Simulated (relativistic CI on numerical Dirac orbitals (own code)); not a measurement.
## Inner-shell lines of Zr XXXII

These numbers are calculated, not measured: Dirac-Coulomb-Breit CI, separate exchange-only KLI orbitals for each configuration, model QED, unscaled Slater integrals (own radial code, finite nucleus).

CI space: 1s2 2s2 2p5, 1s 2s2 2p6, 1s 2s2 2p5 3p, 1s2 2s 2p6, 1s 2s 2p6 3p. Levels of other configurations are missing.

The table holds the strongest lines. The upper levels have an inner-shell vacancy. Auger decay, open to those above the ionisation limit, is not computed, and radiative decays to configurations outside the model are missing too. Absolute energies can be off by a few tenths of a per cent, so close lines can change order. LS names give the leading component, which can be well under half, for lower levels too. Brackets number the levels in order of energy.

```csv
E (eV),Upper,Lower,A (s⁻¹),gA (s⁻¹)
15783.5,1s 2s2 2p6 2S_1/2 [4],1s2 2s2 2p5 2P°_1/2 [2],1.36e+15,2.72e+15
15872.0,1s 2s2 2p6 2S_1/2 [4],1s2 2s2 2p5 2P°_3/2 [1],2.62e+15,5.23e+15
18142.0,1s 2s 2p6 3p 4P°_3/2 [24],1s2 2s 2p6 2S_1/2 [3],1.24e+14,4.94e+14
18165.6,1s 2s2 2p5 3p 4S_3/2 [5],1s2 2s2 2p5 2P°_3/2 [1],3.52e+13,1.41e+14
18168.3,1s 2s2 2p5 3p 4D_5/2 [6],1s2 2s2 2p5 2P°_3/2 [1],1.52e+14,9.15e+14
18169.5,1s 2s 2p6 3p 2P°_3/2 [26],1s2 2s 2p6 2S_1/2 [3],2.86e+14,1.14e+15
18172.3,1s 2s 2p6 3p 2P°_1/2 [27],1s2 2s 2p6 2S_1/2 [3],3.77e+14,7.53e+14
18186.4,1s 2s2 2p5 3p 2D_3/2 [17],1s2 2s2 2p5 2P°_1/2 [2],1.49e+14,5.95e+14
18186.9,1s 2s2 2p5 3p 2S_1/2 [8],1s2 2s2 2p5 2P°_3/2 [1],1.93e+14,3.86e+14
18192.2,1s 2s 2p6 3p 2P°_1/2 [28],1s2 2s 2p6 2S_1/2 [3],1.76e+14,3.52e+14
18195.3,1s 2s2 2p5 3p 2P_3/2 [10],1s2 2s2 2p5 2P°_3/2 [1],3.51e+14,1.40e+15
18196.0,1s 2s2 2p5 3p 4P_5/2 [11],1s2 2s2 2p5 2P°_3/2 [1],1.73e+14,1.04e+15
18203.0,1s 2s2 2p5 3p 2P_1/2 [12],1s2 2s2 2p5 2P°_3/2 [1],3.59e+14,7.17e+14
18206.3,1s 2s2 2p5 3p 4P_3/2 [18],1s2 2s2 2p5 2P°_1/2 [2],4.23e+13,1.69e+14
18210.3,1s 2s2 2p5 3p 2S_1/2 [19],1s2 2s2 2p5 2P°_1/2 [2],8.23e+13,1.65e+14
18212.4,1s 2s2 2p5 3p 2D_5/2 [13],1s2 2s2 2p5 2P°_3/2 [1],2.64e+14,1.58e+15
18214.5,1s 2s2 2p5 3p 2P_1/2 [21],1s2 2s2 2p5 2P°_1/2 [2],4.72e+14,9.45e+14
18214.8,1s 2s2 2p5 3p 2P_3/2 [14],1s2 2s2 2p5 2P°_3/2 [1],1.99e+14,7.96e+14
18215.2,1s 2s2 2p5 3p 2D_3/2 [22],1s2 2s2 2p5 2P°_1/2 [2],3.98e+14,1.59e+15
18216.9,1s 2s 2p6 3p 2P°_3/2 [29],1s2 2s 2p6 2S_1/2 [3],1.70e+14,6.78e+14
```

Cost: the run behind this took 0.18 s on one thread (processor not recorded).
